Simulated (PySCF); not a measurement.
def2 core potentials replace the inner electrons of Sb.

B3LYP has the VWN-RPA correlation part, as in Gaussian. Excitations are Tamm–Dancoff values on a coarser integration grid. The basis has no diffuse functions, so Rydberg states are missing or too high.

Cartesian coordinates (Å):
```xyz
56

Sb     0.0370    -0.0586     0.0010
C      0.0605    -0.1499     2.2288
C      1.1653    -0.6087     2.9528
H      2.1112    -0.8096     2.4408
C      1.0836    -0.8210     4.3317
H      1.9582    -1.1820     4.8798
C     -0.1098    -0.5735     5.0062
H     -0.1753    -0.7354     6.0852
C     -1.2234    -0.1236     4.2956
H     -2.1654     0.0670     4.8169
C     -1.1369     0.0764     2.9189
H     -2.0262     0.4115     2.3744
C      0.1514    -0.1879    -2.2221
C      0.4943     0.9646    -2.9401
H      0.5827     1.9255    -2.4217
C      0.7339     0.9132    -4.3123
H      0.9924     1.8259    -4.8560
C      0.6503    -0.3042    -4.9897
H      0.8413    -0.3487    -6.0649
C      0.3281    -1.4628    -4.2867
H      0.2690    -2.4220    -4.8085
C      0.0801    -1.4016    -2.9126
H     -0.1705    -2.3226    -2.3775
C      2.1834     0.2888    -0.0261
C      2.7295     1.2465     0.8328
H      2.0958     1.7623     1.5597
C      4.0911     1.5451     0.7795
H      4.5065     2.3066     1.4446
C      4.9189     0.8677    -0.1150
H      5.9877     1.0938    -0.1503
C      4.3800    -0.0954    -0.9670
H      5.0252    -0.6272    -1.6711
C      3.0134    -0.3729    -0.9343
H      2.5934    -1.0978    -1.6366
C     -1.0963     1.7620    -0.0385
C     -0.9226     2.7223     0.9622
H     -0.2265     2.5389     1.7848
C     -1.6524     3.9101     0.9307
H     -1.5040     4.6591     1.7125
C     -2.5743     4.1367    -0.0904
H     -3.1516     5.0643    -0.1107
C     -2.7582     3.1778    -1.0857
H     -3.4801     3.3502    -1.8878
C     -2.0146     1.9983    -1.0654
H     -2.1414     1.2675    -1.8683
C     -1.2217    -1.8308     0.0595
C     -1.0065    -2.8419     0.9991
H     -0.1801    -2.7652     1.7106
C     -1.8593    -3.9445     1.0517
H     -1.6762    -4.7380     1.7808
C     -2.9503    -4.0268     0.1875
H     -3.6258    -4.8846     0.2383
C     -3.1806    -3.0104    -0.7390
H     -4.0387    -3.0655    -1.4138
C     -2.3107    -1.9221    -0.8116
H     -2.4849    -1.1468    -1.5629
```
Charge 0, spin multiplicity 1.

Task: Estimate the T1 excitation (TDA), total energy, HOMO, HOMO–LUMO gap and dipole moment that B3LYP-D3(BJ)/def2-SVP // PBE0-D3(BJ)/def2-SVP run with PySCF 2.14.0 returns for this input.

Result: 
| Property | Result |
|---|---|
| T1 excitation (TDA) | 3.77 eV |
| total energy | -38035.92 eV |
| HOMO | -5.77 eV |
| HOMO–LUMO gap | 4.89 eV |
| dipole moment | 0.094 e·Å |
